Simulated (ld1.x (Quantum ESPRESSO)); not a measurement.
revPBE ultrasoft dataset for germanium (Ge), scalar-relativistic all-electron reference.

ld1.x (Quantum ESPRESSO) 7.5 was run on this input:

```
&input
   title='Ge', zed=32., rel=1, dft='REVPBE', iswitch=3,
   config='[Ar] 3d10 4s1.75 4p2.25',
   nld=3, rlderiv=2.90, eminld=-4.0, emaxld=5.0, deld=0.02
 /
 &inputp
   pseudotype=3, tm=.true., lloc=-1, rcloc=1.75,
   nlcc=.true., rcore=0.75,
   which_augfun='PSQ', rmatch_augfun_nc=.true.,
   file_pseudopw='Ge.UPF', file_wfcaegen='ae.wfc', file_wfcncgen='nc.wfc', file_beta='beta', file_chi='chi', file_wfcusgen='us.wfc'
 /
6
4S  1  0   1.75   0.00  1.10  1.25  0.0
4S  1  0   0.00  -0.50  1.10  1.25  0.0
4P  2  1   2.25   0.00  2.00  2.65  0.0
4P  2  1   0.00   0.15  2.00  2.65  0.0
3D  3  2  10.00   0.00  0.95  1.20  0.0
3D  3  2   0.00   2.80  0.95  1.20  0.0
 &test
   configts(1)='3d10 4s1.75 4p2.25'
 /
```

Command:

```bash
ld1.x < Ge.in > Ge.out
```

The program printed (shortened: banner, matrices, multipoles, cross overlaps and the repeated all-electron block are left out):

```
[... start of the log left out ...]
       Setting wfc to zero for this iteration
       (This warning will only be printed once per wavefunction)

       Zero norm: self consistency problem; state:  2 (l=  0, j=0.0)

     ------------------- End of pseudopotential generation -------------------

     Computing logarithmic derivative in   2.90239

       Warning: n=3, l=2 expected 0 nodes, found 1
       Setting wfc to zero for this iteration
       (This warning will only be printed once per wavefunction)

       Zero norm: self consistency problem; state:  1 (l=  2, j=0.0)
       Zero norm: self consistency problem; state:  2 (l=  0, j=0.0)
       Zero norm: self consistency problem; state:  1 (l=  2, j=0.0)
       Zero norm: self consistency problem; state:  2 (l=  0, j=0.0)

       Warning: n=2, l=1 expected 0 nodes, found 1
       Setting wfc to zero for this iteration
       (This warning will only be printed once per wavefunction)

       Zero norm: self consistency problem; state:  3 (l=  1, j=0.0)
       Zero norm: self consistency problem; state:  1 (l=  2, j=0.0)
       Zero norm: self consistency problem; state:  2 (l=  0, j=0.0)
       Zero norm: self consistency problem; state:  3 (l=  1, j=0.0)
       Zero norm: self consistency problem; state:  1 (l=  2, j=0.0)
       Zero norm: self consistency problem; state:  2 (l=  0, j=0.0)
       Zero norm: self consistency problem; state:  3 (l=  1, j=0.0)

 %%%%%%%%%%%%%%%%%%%%%%%%%%%%%%%%%%%%%%%%%%%%%%%%%%%%%%%%%%%%%%%%%%%%%%%%%%%%%%
     Error in routine run_pseudo (1):
     Errors in PS-KS equation
 %%%%%%%%%%%%%%%%%%%%%%%%%%%%%%%%%%%%%%%%%%%%%%%%%%%%%%%%%%%%%%%%%%%%%%%%%%%%%%

     stopping ...
```

The run stopped because the pseudo-atom solver did not find the valence states with the expected number of nodes, which is the usual sign of a ghost state.

The run took about 1.2 s on one core of a shared server CPU.
